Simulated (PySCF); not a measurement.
## Stretching CmCl

Set-up: PySCF, spin-free X2C with a Gaussian nucleus, basis sets Cm ANO-RCC-VDZP, Cl ANO-RCC-VDZP. Energies in eV from Cm (5f7 6d1 7s2) + Cl in their ground configurations at the same level. State: octet, about 7.3 electrons in the 5f shell (Mulliken).

```json
{"R (Å)": "2.236", "PBE": "-5.064"}
{"R (Å)": "2.335", "PBE": "-5.375"}
{"R (Å)": "2.409", "PBE": "-5.481"}
{"R (Å)": "2.484", "PBE": "-5.510"}
{"R (Å)": "2.558", "PBE": "-5.479"}
{"R (Å)": "2.658", "PBE": "-5.374"}
{"R (Å)": "2.782", "PBE": "-5.176"}
{"R (Å)": "2.931", "PBE": "-4.887"}
```

Question: Put a parabola through the three lowest points of the PBE curve and estimate Re, k and ωe (reduced mass 30.63 u; 1 eV/Å² = 0.16022 mdyn/Å; ωe = 1302.8·√(k/μ) cm⁻¹).

Answer: Through R = 2.409, 2.484, 2.558 Å the second-order coefficient is 5.41 eV/Å², so Re ≈ 2.482 Å, k ≈ 1.73 mdyn/Å and ωe ≈ 310 cm⁻¹. A polynomial fit of higher order to the unrounded PBE energies gives Re = 2.479 Å, k = 1.71 mdyn/Å, ωe = 308 cm⁻¹; anharmonicity and rounding make the difference.

The higher-order fit for each curve: PBE: Re = 2.479 Å, ωe = 308 cm⁻¹, De = 5.51 eV.

Spin–orbit coupling is left out, which matters for elements this heavy, above all for dissociation energies. With d or f electrons several states lie close, and the lowest PBE0 determinant need not be the measured ground state.
